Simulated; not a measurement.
Bi IV, 80 electrons, occupied as [Xe] 4f14 5d9.75 6s2 6p0.25 (fractional occupations, a model configuration). All-electron calculation, scalar-relativistic Kohn-Sham, r2SCAN, spin-polarised, spherical densities, finite nucleus; open shells are filled with parallel spins first (spin-orbit coupling, left out, can overturn this in heavy ions); meta-GGA in the generalised Kohn-Sham scheme; Fermi nuclear charge, rms radius 5.5211 fm. Program: a radial shooting solver on a logarithmic mesh with Libxc functionals.

Radial electron density D(r) = 4 pi r^2 rho(r):

```
   r/bohr * D(r) (the largest magnitude, 157, reaches the edge; | marks zero)
 0.001146 |     *
 0.001334 |      *
 0.001566 |        *
 0.001838 |          *
 0.002157 |            *
 0.002531 |               *
  0.00297 |                  *
 0.003485 |                     *
  0.00409 |                         *
   0.0048 |                             *
 0.005588 |                                *
 0.006557 |                                   *
 0.007695 |                                      *
  0.00903 |                                       *
   0.0106 |                                        *
  0.01244 |                                       *
  0.01459 |                                      *
  0.01713 |                                    *
   0.0201 |                                   *
   0.0234 |                                    *
  0.02746 |                                       *
  0.03222 |                                            *
  0.03781 |                                                  *
  0.04437 |                                                      *
  0.05207 |                                                      *
   0.0611 |                                                   *
   0.0717 |                                             *
  0.08415 |                                          *
  0.09796 |                                            *
    0.115 |                                                *
   0.1349 |                                                   *
   0.1583 |                                                *
   0.1858 |                                       *
    0.218 |                              *
   0.2558 |                             *
   0.3002 |                                *
   0.3523 |                                  *
   0.4102 |                               *
   0.4813 |                      *
   0.5648 |               *
   0.6629 |          *
   0.7779 |         *
   0.9128 |        *
    1.071 |      *
    1.257 |    *
    1.475 |  *
    1.717 | *
    2.015 |*
    2.365 |*
    2.775 *
    3.257 *
    3.822 *
    4.485 *
    5.263 *
    6.177 *
```

D(r) has 4 maxima, at r = 0.0103, 0.0488, 0.136, 0.347 bohr, and minima at 0.0203, 0.0869, 0.246 bohr, inside which lie 1.87, 10.98, 30.05 electrons.

The calculation behind this took 0.31 s (wall time) on one thread (processor not recorded).
